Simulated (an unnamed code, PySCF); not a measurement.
This singlet lies 1.77 eV below the relaxed triplet at the level B3LYP/cc-pVTZ // PBE0-D3(BJ)/def2-TZVP (unnamed code).

Method: PBE0-D3(BJ)/def2-TZVP (PySCF).

```python
import json, numpy as np
from pyscf import gto, dft
from fastk import lowrank_exchange
atoms = """
C     -1.154065     0.047265    -0.128316
C      0.089665    -0.153578     0.319332
Si     1.443105     0.418998    -0.838245
F      2.753233     0.023322     0.027017
H     -2.046383    -0.229919     0.427107
H     -1.328750     0.511652    -1.098909
H      0.243197    -0.617739     1.292013
"""
def scf(charge, spin, dm0=None):
    mol = gto.M(atom=atoms, basis='def2-tzvp', ecp={}, charge=charge, spin=spin, verbose=4, max_memory=1680)
    mf = dft.KS(mol, xc='pbe0').density_fit(auxbasis="def2-universal-jkfit")
    mf.disp = 'd3bj'
    mf.grids.level = 3
    mf.conv_tol = 1e-8
    mf.max_cycle = 60
    mf.kernel(dm0)
    if not mf.converged:
        mf = mf.newton().run(mf.mo_coeff, mf.mo_occ).undo_soscf()
    return mf
mf = scf(0, 0)
lowrank_exchange(mf)  # same exchange matrices as the stock routine, built faster for response steps
e, occ = np.ravel(mf.mo_energy), np.ravel(mf.mo_occ)
ev = 27.211386245988
occupied, empty = np.sort(e[occ > 0]) * ev, np.sort(e[occ == 0]) * ev
print("highest occupied levels (eV):", np.round(occupied[-6:], 3))
print("lowest empty levels (eV):", np.round(empty[:6], 3))
res = dict(converged=bool(mf.converged), energy=mf.e_tot, dispersion=float(mf.get_dispersion()) if mf.do_disp() else 0.0, nlc=bool(mf.do_nlc()), nao=mf.mol.nao, cycles=mf.cycles,
           occupied=occupied[-8:].tolist(), empty=empty[:8].tolist(), dipole=mf.dip_moment().tolist(), s2=float(mf.spin_square()[0]),
           mulliken=mf.mulliken_pop(verbose=3)[1].tolist(), meta_lowdin=mf.mulliken_meta(verbose=3)[1].tolist())
mf.grids = dft.gen_grid.Grids(mf.mol).set(level=1).build()  # coarser grid for the response steps
res["stable_to_uks"] = bool(mf.stability(internal=False, external=True, return_status=True)[3])
json.dump(res, open("result.json", "w"))
```

Output (fastk is a local helper that only speeds up exchange builds; the second block of atomic charges is the meta-Löwdin one):

```
nuclear repulsion = 138.585157472832
number of shells = 58
number of NR pGTOs = 225
number of NR cGTOs = 148
basis = def2-tzvp
ecp = {}

******** <class 'pyscf.df.df_jk.DFRKS'> ********
method = DFRKS
initial guess = minao
damping factor = 0
level_shift factor = 0
DIIS = <class 'pyscf.scf.diis.CDIIS'>
diis_start_cycle = 1
diis_space = 8
diis_damp = 0
SCF conv_tol = 1e-08
SCF conv_tol_grad = None
SCF max_cycles = 60
direct_scf = False
XC library pyscf.dft.libxc version 7.1.2
    S. Lehtola, C. Steigemann, M. J. T. Oliveira, and M. A. L. Marques,  SoftwareX 7, 1–5 (2018)
XC functionals = pbe0
    C. Adamo and V. Barone,  J. Chem. Phys. 110, 6158 (1999)
    M. Ernzerhof and G. E. Scuseria,  J. Chem. Phys. 110, 5029 (1999)
radial grids:
    Treutler-Ahlrichs [JCP 102, 346 (1995); DOI:10.1063/1.469408] (M4) radial grids

becke partition: Becke, JCP 88, 2547 (1988); DOI:10.1063/1.454033
grids dens level: 3
symmetrized grids: False
small_rho_cutoff = 0
Initial guess from minao.
tot grids = 91104
******** <class 'pyscf.df.df.DF'> ********
auxbasis = def2-universal-jkfit
Calc dispersion correction with DFTD3.
Parameters: xc=pbe0, version=d3bj, atm=False
init E= -467.297014642629
  HOMO = -0.243728717291717  LUMO = -0.128520578475054  gap/eV = 3.13497
cycle= 1 E= -467.045615974563  delta_E= 0.251  |g|= 0.613  |ddm|= 2.06
  HOMO = -0.217238097422174  LUMO = -0.0742740237646302  gap/eV = 3.89025
cycle= 2 E= -466.934161795374  delta_E= 0.111  |g|= 1.04  |ddm|= 1.13
  HOMO = -0.242144723020601  LUMO = -0.0833737762393767  gap/eV = 4.32038
cycle= 3 E= -467.112940024479  delta_E= -0.179  |g|= 0.0948  |ddm|= 0.729
  HOMO = -0.246696512466016  LUMO = -0.0877438183094483  gap/eV = 4.32532
cycle= 4 E= -467.114698773722  delta_E= -0.00176  |g|= 0.0357  |ddm|= 0.0848
  HOMO = -0.246834176614648  LUMO = -0.086285654380049  gap/eV = 4.36875
cycle= 5 E= -467.115021314182  delta_E= -0.000323  |g|= 0.00368  |ddm|= 0.0319
  HOMO = -0.246576664123531  LUMO = -0.0860763163197618  gap/eV = 4.36744
cycle= 6 E= -467.115023572409  delta_E= -2.26e-06  |g|= 0.00234  |ddm|= 0.00453
  HOMO = -0.246463633474463  LUMO = -0.0860878068766269  gap/eV = 4.36405
cycle= 7 E= -467.115024957949  delta_E= -1.39e-06  |g|= 0.000478  |ddm|= 0.00175
  HOMO = -0.246515640196584  LUMO = -0.0861106162046994  gap/eV = 4.36484
cycle= 8 E= -467.115025018823  delta_E= -6.09e-08  |g|= 9.54e-05  |ddm|= 0.000514
  HOMO = -0.246505480329951  LUMO = -0.0861012120808269  gap/eV = 4.36482
cycle= 9 E= -467.115025020702  delta_E= -1.88e-09  |g|= 2.63e-05  |ddm|= 9.06e-05
  HOMO = -0.246509218696282  LUMO = -0.0861041153458615  gap/eV = 4.36485
Extra cycle  E= -467.115025020559  delta_E= 1.43e-10  |g|= 4.17e-05  |ddm|= 4.9e-05
converged SCF energy = -467.115025020559
highest occupied levels (eV): [-12.549 -12.312 -11.513 -10.236  -8.702  -6.708]
lowest empty levels (eV): [-2.343 -0.015  0.372  1.941  2.283  2.739]
Calc dispersion correction with DFTD3.
Parameters: xc=pbe0, version=d3bj, atm=False
Dipole moment(X, Y, Z, Debye): -2.12889, -0.21727,  0.39592
 ** Mulliken atomic charges  **
charge of    0C =     -0.21420
charge of    1C =     -0.25494
charge of    2Si =      0.36047
charge of    3F =     -0.29818
charge of    4H =      0.13786
charge of    5H =      0.13704
charge of    6H =      0.13196
 ** Mulliken atomic charges  **
charge of    0C =     -0.18372
charge of    1C =     -0.37277
charge of    2Si =      0.66576
charge of    3F =     -0.48666
charge of    4H =      0.13018
charge of    5H =      0.12088
charge of    6H =      0.12633
tot grids = 29488
rhf_real2complex: lowest eigs of H = [0.09479352 0.17699198 0.18496224]
<class 'pyscf.df.df_jk.DFRKS'> wavefunction is stable in the real -> complex stability analysis
rhf_external: lowest eigs of H = [0.03225257 0.08497116 0.12825239]
<class 'pyscf.df.df_jk.DFRKS'> wavefunction is stable in the RHF/RKS -> UHF/UKS stability analysis
```

Cost: very roughly 26 core-seconds.
